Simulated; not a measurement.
Input:
A basis named .json is the Basis Set Exchange file of that set.

Input:
```yaml
crystal:
  periodic: [false, false, false]
  atoms:
    - {symbol: B, position_ang: [-0.00000000, -0.00000000, -1.95743526]}
    - {symbol: I, position_ang: [0.00000000, 0.00000000, 0.18466370]}
basis:
  gaussian:
    orbitals: def2-QZVPPD.json
magnetization: {spin_polarized: false}
correlation: {method: ccsd_t, electrons: outside_noble_gas}
```

### Question
Which total energy does the run end on?

### Answer
-321.54850 Eh (CCSD(T)/def2-QZVPPD). The basis has 154 functions.
